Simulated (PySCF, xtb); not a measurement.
C2H3F2Ga, SMILES C=[CH][Ga]([F])[F].

GFN2-xTB in xtb 6.7.1 at its own geometry gives an orbital gap of 4.13 eV and a dipole moment of 5.59 D.

The structure is a stationary point at TPSSh-D3(BJ)/def2-SVP. The structure was generated by enumeration; whether it is a known compound was not checked. The values are those of a single conformer.

### Question
What does PBE/def2-TZVP in PySCF give? (The exact figures need the calculation; the answer reports its results.)

### Answer
gap 5.07 eV (levels -7.74 and -2.67 eV), dipole 3.57 D.
